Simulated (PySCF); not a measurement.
Two species compared at the same levels of theory.

First species: C5H10O3.
SMILES: `OCC1COCOC1`

Second species: C4H8SSi.
SMILES: `C(S[SiH2]C#C)C`

Levels: PBE0/def2-SVPD for HOMO energy, LUMO energy, HOMO–LUMO gap and static isotropic polarisability; TDDFT PBE0/def2-SVPD for lowest singlet excitation; TDA PBE0/def2-SVPD for lowest triplet excitation (Tamm–Dancoff). Geometries: GFN2-xTB. Each species is one conformer at its optimised geometry, gas phase, non-relativistic unless stated; the electronic structure was computed with PySCF and density fitting.

Dipoles, sizes and rotational constants follow the conformer. The torsions of the flexible species, by atom-mapped SMILES:
- `[CH:1]#[C:2][SiH2:3][S:4][CH2:5][CH3:6]`: C2–Si3–S4–C5 46°, Si3–S4–C5–C6 74°

The conformers of `OCC1COCOC1` aren't listed.

Problem. Which of the two has the higher HOMO energy, and by how much?

Solution. The second: -6.85 eV against -7.79 eV, a difference of 0.94 eV.

Problem. Which of the two has the higher HOMO–LUMO gap, and by how much?

Solution. The first: 8.19 eV against 6.28 eV, a difference of 1.91 eV.

Problem. Which of the two has the higher static isotropic polarisability, and by how much?

Solution. The second: 93.3 au against 71.1 au, a difference of 22.2 au.

Problem. Which of the two has the higher S1 energy, and by how much?

Solution. The first: 7.02 eV against 5.05 eV, a difference of 1.97 eV.

Problem. Which has the higher T1 energy?

Solution. The first: 6.73 eV against 4.75 eV, a difference of 1.98 eV.

Problem. Which of the two has the higher LUMO energy, and by how much?

Solution. The first: 0.40 eV against -0.57 eV, a difference of 0.97 eV.

On the first: In wavenumbers S1 is 56600 cm⁻¹ (1 eV = 8065.54 cm⁻¹). The vertical singlet–triplet gap S1 − T1 is 0.29 eV (TDDFT singlet less Tamm–Dancoff triplet; S1: HOMO−2→LUMO, weight 0.51, beside HOMO−1→LUMO, weight 0.34; T1: HOMO−2→LUMO, weight 0.59).

On the second: The vertical singlet–triplet gap S1 − T1 is 0.30 eV (TDDFT singlet less Tamm–Dancoff triplet; S1: HOMO→LUMO, weight 0.97; T1: HOMO→LUMO, weight 0.80). The principal polarisabilities are 78.7, 96.1 and 105.1 au; their mean is the isotropic value.

Of two timed runs behind this (TDDFT PBE0/def2-SVPD; inputs of 14 to 18 atoms), the shorter took 21 s of wall time and the longer 1.8 min, on one thread of Arm Neoverse V2 or Intel Xeon Platinum 8259CL. The hosts were shared with other jobs.
